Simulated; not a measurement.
Energy profile

The step: CH₃BClF ([CH3][B]([F])[Cl]) → CH₂BCl ([CH2][B][Cl]) + HF; bonds formed: F2–H4; bonds broken: B1–F2, C3–H4 (atoms numbered as in the saddle structure below).

```xyz
7
angstrom
B 0.3497 0.2493 0.5450
F 0.4702 -1.4727 0.5777
C -0.5738 0.3991 -0.5228
H 0.2342 -1.1307 -0.3647
Cl 1.5443 0.9294 1.5622
H -0.6302 1.3169 -1.0958
H -1.3944 -0.2913 -0.7017
```

Electronic energies by CCSD(T) at an estimated basis limit (MP2 extrapolated from triple and quadruple zeta, plus CCSD(T) − MP2 in triple zeta), on PBE0-D4/def2-TZVP structures; CH3BClF, singlet; no counterpoise correction. Basis: def2-TZVPP and def2-QZVPP; cores frozen in the correlated methods. Extrapolation: Hartree–Fock as exp(−7.88 √X), correlation as X^−2.97.

(1) Give the profile in eV, counted from the start structure. (An estimate is asked for; the value comes from the calculation.)

No T1 diagnostic of these runs exceeds 0.013.

## Answers

(1) The calculation gives:
```tsv
point	eV
start structure	0.000
saddle	4.021
end structure	3.502
separated: CH2BCl (linked as [CH2][B][Cl]; B1, C3, Cl5, H6, H7; singlet) + HF (F2, H4; singlet)	3.794
```

For scale, one of the runs: CCSD(T)/def2-TZVPP, 177 basis functions, launched by `dft run in.yaml --threads 2 --pin off --events-out ev --progress --plain --max-ram 4352MiB`. The run took 40 s on 2 CPU threads of an Intel Xeon Platinum 8259CL (shared host), with 1.7 GiB of host memory at its peak.
